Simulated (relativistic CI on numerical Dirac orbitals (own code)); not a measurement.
# Level scheme of Mc38+

Calculated at this level of theory: Dirac-Coulomb-Breit CI, separate exchange-only KLI orbitals for each configuration, model QED (radiative potential, 1s self-energy scaled to tabulated hydrogen-like ionisation energies up to Z = 110 and extrapolated), unscaled Slater integrals (own radial code, finite nucleus).

Configuration list (outside the closed core [Kr] 4d10): 4f14 5s2 5p6 5d9, 4f14 5s2 5p6 5d8 5f, 4f14 5s2 5p5 5d10, 4f14 5s2 5p6 5d8 6s, 4f14 5s2 5p6 5d8 5g, 4f14 5s2 5p5 5d9 5f, 4f14 5s 5p6 5d10, 4f14 5s2 5p6 5d7 5f 6s, 4f14 5s2 5p6 5d8 6p, 4f14 5s2 5p5 5d9 5g, 4f14 5s 5p6 5d9 5f, 4f14 5s2 5p6 5d7 6s 6p, 4f14 5s2 5p6 5d7 5f 5g, 4f14 5s2 5p6 5d8 6d, 4f14 5s2 5p5 5d9 6s, 4f14 5s 5p6 5d9 5g, 4f14 5s2 5p6 5d8 6f, 4f14 5s2 5p6 5d8 7s, 4f14 5s2 5p5 5d9 6p, 4f14 5s2 5p6 5d8 7p, 4f13 5s2 5p6 5d10, 4f14 5p6 5d10 5f, 4f14 5p6 5d10 6p, 4f14 5s2 5p6 5d7 6s2, 4f14 5s2 5p6 5d6 5f 6s2, 4f14 5s2 5p6 5d6 5g 6s2, 4f14 5s2 5p5 5d7 5f 6s2, 4f14 5p6 5d10 6s, 4f14 5p5 5d10 5f 6s, 4f14 5p6 5d10 5g, 4f14 5p5 5d10 5f 5g, 4f14 5p6 5d9 6s2, 4f14 5p6 5d8 5f 6s2, 4f14 5p5 5d10 6s2, 4f14 5p6 5d8 5g 6s2, 4f14 5p5 5d9 5f 6s2. Double excitations out of closed p, d and f shells are left out; levels of such configurations are missing from the list, as are those of other unlisted configurations, and high levels can miss mixing partners.

The lowest level is 4f14 5s2 5p6 5d9 2D_5/2, with 100 % of that term; Hund's rules for 4f14 5s2 5p6 5d9 give 2D with J = 5/2, in agreement.

```tsv
No.	Configuration	Term	J	E (cm⁻¹)	%	Next component (%)	jj configuration (%)
1	4f14 5s2 5p6 5d9	2D	5/2	0	100		5d5/2^5 (100)
2	4f14 5s2 5p6 5d9	2D	3/2	358470	100		5d3/2^3 5d5/2^6 (100)
3	5d8(3F) 5f	4D°	5/2	1704980	27	27 2F°	5d5/2^4 5f5/2 (99)
4	5d8(3F) 5f	4P°	3/2	1709571	33	18 4D°	5d5/2^4 5f5/2 (91)
5	5d8(3F) 5f	4F°	7/2	1719247	41	17 2G°	5d5/2^4 5f5/2 (93)
6	5d8(3F) 5f	2I°	13/2	1736626	44	32 4I°	5d5/2^4 5f5/2 (99)
7	5d8(3F) 5f	4G°	9/2	1741101	34	20 2H°	5d5/2^4 5f5/2 (97)
8	5d8(1D) 5f	2F°	5/2	1742416	38	19 4F°	5d5/2^4 5f5/2 (93)
9	5d8(3F) 5f	4H°	11/2	1750730	37	28 2H°	5d5/2^4 5f5/2 (97)
10	5d8(1D) 5f	2G°	7/2	1764548	34	23 4F°	5d5/2^4 5f5/2 (95)
11	5d8(1D) 5f	2D°	3/2	1766145	45	23 4D°	5d5/2^4 5f5/2 (97)
12	5d8(1D) 5f	2H°	9/2	1780353	37	25 2G°	5d5/2^4 5f5/2 (98)
13	5d8(1D) 5f	2P°	1/2	1783886	48	47 4D°	5d5/2^4 5f5/2 (99)
14	4f14 5s2 5p5 5d10	2P°	3/2	1785612	53	21 4f14 5s2 5p6 5d8 5f 2P°	5p3/2^3 (53)
15	5d8(3F) 5f	4I°	15/2	1812948	83	17 2K°	5d5/2^4 5f7/2 (100)
16	5d8(3F) 5f	2P°	1/2	1815426	47	30 2S°	5d5/2^4 5f7/2 (99)
17	5d8(3F) 5f	2G°	9/2	1818586	53	31 4F°	5d5/2^4 5f7/2 (96)
18	5d8(3F) 5f	4H°	13/2	1826879	68	29 2I°	5d5/2^4 5f7/2 (99)
19	5d8(1S) 5f	2F°	5/2	1829819	50	21 4G°	5d5/2^4 5f5/2 (90)
20	5d8(3F) 5f	2F°	7/2	1840028	49	22 4D°	5d5/2^4 5f7/2 (96)
21	5d8(1D) 5f	2H°	11/2	1845012	47	44 4G°	5d5/2^4 5f7/2 (97)
22	5d8(1D) 5f	2G°	9/2	1869473	46	37 4F°	5d5/2^4 5f7/2 (98)
23	5d8(3F) 5f	4G°	11/2	1884398	50	40 2H°	5d5/2^4 5f7/2 (99)
24	5d8(1D) 5f	2D°	5/2	1886391	46	27 2F°	5d5/2^4 5f7/2 (89)
25	5d8(1D) 5f	2P°	3/2	1897918	38	33 2D°	5d5/2^4 5f7/2 (94)
26	5d8(1G) 5f	2D°	3/2	1925122	23	21 4S°	5d5/2^4 5f7/2 (48)
27	5d8(1S) 5f	2F°	7/2	1932327	51	21 4D°	5d5/2^4 5f7/2 (98)
28	5d8(1G) 5f	2F°	5/2	1940773	26	21 4F°	5d5/2^4 5f7/2 (69)
29	4f14 5s2 5p6 5d8 5f	2G°	7/2	1941213	26	25 4G°	5d5/2^4 5f7/2 (65)
30	5d8(3P) 5f	4F°	3/2	2048276	76	13 2D°	5d3/2^3 5d5/2^5 5f5/2 (97)
31	5d8(3F) 5f	4D°	1/2	2066813	44	32 4P°	5d3/2^3 5d5/2^5 5f5/2 (96)
32	5d8(3P) 5f	4F°	5/2	2071217	36	33 4G°	5d3/2^3 5d5/2^5 5f5/2 (94)
33	5d8(3F) 5f	4I°	11/2	2083767	62	24 2I°	5d3/2^3 5d5/2^5 5f5/2 (99)
34	5d8(3F) 5f	4D°	3/2	2083941	34	29 2P°	5d3/2^3 5d5/2^5 5f5/2 (95)
35	5d8(3F) 5f	4H°	9/2	2086714	47	31 2G°	5d3/2^3 5d5/2^5 5f5/2 (98)
36	5d8(3F) 5f	4H°	7/2	2090060	35	26 4G°	5d3/2^3 5d5/2^5 5f5/2 (98)
37	5d8(1G) 5f	2K°	13/2	2102249	77	14 2I°	5d3/2^3 5d5/2^5 5f5/2 (99)
38	5d8(3P) 5f	2G°	9/2	2109434	32	25 2H°	5d3/2^3 5d5/2^5 5f5/2 (97)
39	5d8(1G) 5f	2D°	5/2	2112789	35	28 2F°	5d3/2^3 5d5/2^5 5f5/2 (96)
40	5d8(3P) 5f	4D°	1/2	2120262	59	18 2P°	5d3/2^3 5d5/2^5 5f5/2 (91)
41	5d8(1G) 5f	2F°	7/2	2124670	45	26 2G°	5d3/2^3 5d5/2^5 5f5/2 (95)
42	5d8(3P) 5f	4D°	3/2	2142470	52	19 4F°	5d3/2^3 5d5/2^5 5f5/2 (93)
43	5d8(3F) 6s	4F	9/2	2143370	85	15 2G	5d5/2^4 6s (99)
44	5d8(3P) 5f	4G°	5/2	2148842	31	25 2D°	5d3/2^3 5d5/2^5 5f5/2 (91)
45	5d8(3P) 5f	4G°	7/2	2156194	45	27 2G°	5d3/2^3 5d5/2^5 5f5/2 (93)
```

Energies count from the lowest computed level; ° marks odd parity. Percentages are summed over parent terms; the parents shown are those of the largest component, closed shells are left out there. Filled j subshells are mostly left out of the jj labels.

The mean weight of the leading LS term, summed over parents, in these 45 levels is 48 %, and that of the leading jj configuration (from the same eigenvectors) 93 %, so jj coupling describes them better and the LS labels are nominal.

At this charge energies of transitions that change n are usually good to better than 1 %, and those within a shell (Δn = 0) to a few per cent.

LS names give the leading component of a level, which can be under half, so a name can repeat, a term be missing and a line seem to break the LS rules.

Run time: the run behind this needed 18 s (wall time) on one thread of AMD EPYC 7R43 (Zen 3). The host was shared with other jobs, which can slow a run.
